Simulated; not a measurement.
Input (SVWN5/def2-TZVPD):

Input:
```yaml
crystal:
  periodic: [false, false, false]
  atoms:
    - {symbol: Y, position_ang: [0.37535354, -0.02463110, 0.35486611]}
    - {symbol: Cl, position_ang: [1.05258520, 0.39262530, -1.95052497]}
    - {symbol: Cl, position_ang: [-1.91369039, -0.33611866, 1.13642036]}
basis:
  gaussian:
    orbitals: def2-TZVPD
hamiltonian:
  xc: {name: SVWN5}
magnetization: {spin_polarized: true, initial_magnetization: 1}
output: {forces: true}
```

End of the output:

```
mean field: 0.47 GiB planned
mean field evaluation 1: about -26007.1753 eV, gradient 1.9e1 eV
mean field evaluation 2: about -26001.8020 eV, gradient 3.9e1 eV
mean field evaluation 4: about -26009.1913 eV, gradient 2.7e0 eV
mean field evaluation 8: about -26009.2269 eV, gradient 3.7e-2 eV
mean field evaluation 16: about -26008.1484 eV, gradient 4.3e0 eV
mean field evaluation 32: about -26009.2270 eV, gradient 9.9e-6 eV
mean field -26009.22695085 eV, -955.8214607565 hartree, gradient 1.0e-5 eV, S^2 0.751200; 4 other end points of the search recorded, 0 dependent functions left out
the calculation of the forces begins
reference -26009.22700322 eV, -955.8214626809 hartree; 23, 22 occupied and 109, 110 virtual orbitals, 896 factors
Total energy: -26009.22700322 eV, -955.8214626809 hartree
Atom 0 at     0.375354    -0.024631     0.354866 Å, force    -0.351948     0.023095    -0.332738 eV/Å
Atom 1 at     1.052585     0.392625    -1.950525 Å, force    -0.161128    -0.094366     0.517185 eV/Å
Atom 2 at    -1.913690    -0.336119     1.136420 Å, force     0.513076     0.071270    -0.184446 eV/Å
Dipole moment:     0.445969    -0.029265     0.421628 e Å
```
